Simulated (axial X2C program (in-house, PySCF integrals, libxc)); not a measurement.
Spin–orbit effects down a group: molecules with H (ions), PBE0

Calculated with an axial X2C code built on PySCF integrals, spin-free (one-electron X2C) or two-component (2c: spin–orbit coupling with atomic mean-field Coulomb and Gaunt terms, which also bring small scalar terms), in Dyall basis sets with cores contracted in-house; open shells are unrestricted.

Basis sets: At dyall-acv3z, Br dyall-acv3z, Cl dyall-av3z, H dyall-av3z.

```csv
molecule,spin-free state,Re (Å),ωe (cm⁻¹),De (eV),2c state,Re 2c (Å),ωe 2c (cm⁻¹),De 2c (eV)
HCl⁻,"M_S = 1/2, Λ = 0",1.313,2376.2,0.64,Ω = 1/2,1.314,2366.6,0.64
HBr⁻,"M_S = 1/2, Λ = 0",1.495,1443.2,0.31,Ω = 1/2,1.501,1392.2,0.30
HAt⁻,"M_S = 1/2, Λ = 0",2.305,572.1,0.32,Ω = 1/2,2.319,576.6,0.39
```

Problem. Work out the shifts from the spin-free to the two-component result.

Solution. 

```tsv
molecule	2c state	ΔRe (Å)	Δωe (cm⁻¹)	ΔDe (eV)
HCl⁻	Ω = 1/2	0.001	-9.6	0.00
HBr⁻	Ω = 1/2	0.006	-51.0	-0.01
HAt⁻	Ω = 1/2	0.014	4.5	0.07
```

Shifts of one unit in the last digit are rounding.

Fragments in 2c: Cl- + H, Br- + H, At- + H. Each entry is the lowest single determinant of a limited PBE0 search at one distance. De goes to single-determinant-based atoms at the same level (for ions the charge split of lowest energy) and is withheld (n/a) where an atom does not fit its ground term or J level. Main or longest-lived isotopes.

Timing: 6 timed runs behind this (inputs of 2 atoms) took 2.8 to 7.3 s of wall time each (median 5.3 s), on one thread of various AMD EPYC and Arm Neoverse processors. The hosts were shared, so the times are rough.
